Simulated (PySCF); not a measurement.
Isomers C9H8:

A. SMILES C1=CC=CC=CC1C#C
B. `C1=C[C@]2(C)[C@@H]3[C@@]1(C#C)[C@H]23`
C. `C#C/C(C)=C(/C#C)C=C`

Spectrum 1. 1H NMR (500 MHz, computed): δ 6.22 (d, 1H), 5.96 (d, 1H), 4.20 (s, 2H), 1.35 (s, 1H), 1.20 (s, 3H). 13C{1H} NMR (computed): δ 146.0 (CH), 143.3 (CH), 85.5 (C), 73.6 (CH), 65.7 (CH), 46.0 (C), 36.9 (C), 14.4 (CH3).

Spectrum 2. 1H NMR (500 MHz, computed): δ 7.14 (m, 2H), 6.57 (m, 2H), 5.38 (m, 2H), 1.81 (m, 1H), 1.59 (d, 1H). 13C{1H} NMR (computed): δ 137.5 (CH), 130.1 (CH), 127.5 (CH), 91.9 (C), 74.9 (CH), 33.8 (CH).

Spectrum 3. 1H NMR (500 MHz, computed): δ 7.41 (m, 1H), 6.21 (m, 1H), 5.75 (m, 1H), 3.63 (s, 1H), 3.44 (s, 1H), 2.41 (s, 3H). 13C{1H} NMR (computed): δ 142.1 (CH), 136.1 (C), 135.3 (C), 127.0 (CH2), 102.8 (CH), 100.8 (CH), 86.9 (C), 83.4 (C), 25.6 (CH3).

PySCF 2.14.0 with density-fitted response routines calculation with shielding tensors at PBE0/pcSseg-1 (GIAO) and geometry: GFN2-xTB; gas phase, no relativistic terms, rapidly exchanging positions averaged, one computed conformer.

References, each an isolated molecule treated in the same way: 1H and 13C vs TMS. Where no couplings were computed, multiplicities follow the n + 1 count of equivalent neighbours, and m marks all less simple cases (inequivalent or close neighbours, rings, F or P nearby). Shifts are as computed. Against solution values, carbons near 30 ppm lie about +3 ppm off and those near 130 ppm about +5 ppm. Of 1211 compounds with measured shifts, 218 miss one by over three times the rms of a fit or turn the order of signals round; such compounds aren't used in these exercises.

Match each spectrum to its structure.

Answers

1–B, 2–A, 3–C.

- Spectrum 1 (B): 8 13C signals; δC 146.0 is an alkene CH; δC 143.3 is an alkene CH.
- Spectrum 2 (A): 6 13C signals; δC 137.5 is an alkene CH; δC 130.1 is an alkene CH.
- Spectrum 3 (C): 9 13C signals; δC 142.1 is an alkene CH; δC 136.1 is a fully substituted alkene carbon.

Run times: 3 timed runs behind this (PBE0/pcSseg-1 NMR shielding; inputs of 17 atoms) needed 25 to 30 s of wall time each, on one thread of Arm Neoverse V2 (where recorded). Some hosts were shared with other jobs.
